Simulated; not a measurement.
Reactions of `C[BH][SnH2][GaH2]`.

Isolated molecules relaxed with PBE0-D4/def2-TZVP; ΔE leaves out vibrations. CBS: MP2 limit from def2 TZ/QZ plus the TZ coupled-cluster correction, frozen cores. This one scheme is used for every species, atoms too. Double bonds are as drawn, so ΔE can hold a change between cis and trans. DFT in def2-TZVPP. B3LYP here is the variant with VWN-RPA as its local correlation; programs differ in this. Open shells (•) are unrestricted, without spin–orbit coupling. Spin–orbit coupling would lower the free atoms: a little for B, C; clearly for Ga; strongly for Sn. Elements past krypton have def2 core potentials. For Ga, Sn outer-core shells are correlated without core-valence functions, so the limit isn't a true one: a few kJ/mol of doubt a bond, and 10 to 20 or more in all where bonds break to atoms. Scalar relativity is left out up to krypton. One conformer a species, not always the lowest. Close contacts that the SMILES don't draw, and that count in the energies: H···Al 1.95 Å in `CB[NH][AlH2]`.

```tsv
reaction	CCSD(T)/CBS(def2) (kJ/mol)
`C[BH][SnH2][GaH2]` + `CN([SiH3])[SiH3]` → `[CH3][SnH2][GaH2]` + `CBN([SiH3])[SiH3]`	-186
`C[BH][SnH2][GaH2]` + `[NH2][AlH2]` → `CB[NH][AlH2]` + `[GaH2][SnH3]`	?
`C[BH][SnH2][GaH2]` + HCl → `CBCl` + `[GaH2][SnH3]`	-99
`C[BH][SnH2][GaH2]` + `CC=S` → `CBC=S` + `[CH3][SnH2][GaH2]`	-24
`C[BH][SnH2][GaH2]` + H₂ → `[GaH2][SnH3]` + `BC`	?
`C[BH][SnH2][GaH2]` + `C/C(F)=C\O` → `CB/C(F)=C\O` + `[CH3][SnH2][GaH2]`	?
`C[BH][SnH2][GaH2]` → B• + C• + Ga• + 8 H• + Sn•	3507
`C[BH][SnH2][GaH2]` + H₂O → `CBO` + `[GaH2][SnH3]`	-140
`C[BH][SnH2][GaH2]` + `OCO` → `CBOCO` + `[GaH2][SnH3]`	-140
`C[BH][SnH2][GaH2]` + `BS` → `BSBC` + `[GaH2][SnH3]`	-68
```

(1) Fill in the missing values. (Estimate.)

Largest T1 diagnostic: 0.019, for `CBC=S`.

Results:

(1) Computed: `C[BH][SnH2][GaH2]` + `[NH2][AlH2]` → `CB[NH][AlH2]` + `[GaH2][SnH3]`: -115.8 kJ/mol; `C[BH][SnH2][GaH2]` + H₂ → `[GaH2][SnH3]` + `BC`: -13.2 kJ/mol; `C[BH][SnH2][GaH2]` + `C/C(F)=C\O` → `CB/C(F)=C\O` + `[CH3][SnH2][GaH2]`: -45.7 kJ/mol.

Wall times of runs on species here (2 to 15 atoms): PBE0-D4/def2-TZVPP single point (21 runs), 0.05 to 12 s each on 2 to 4 threads, plus one NVIDIA H100 GPU for 2 of the runs; PBE0-D4/def2-TZVP vibrational analysis (18 runs), 0.15 s to 4.2 min each on 2 to 4 threads, plus one NVIDIA H100 GPU for 2 of the runs. They ran on various AMD EPYC, Arm Neoverse and Intel Xeon processors (where recorded). Some hosts and some GPUs were shared, so the times are rough. The program was a development build.
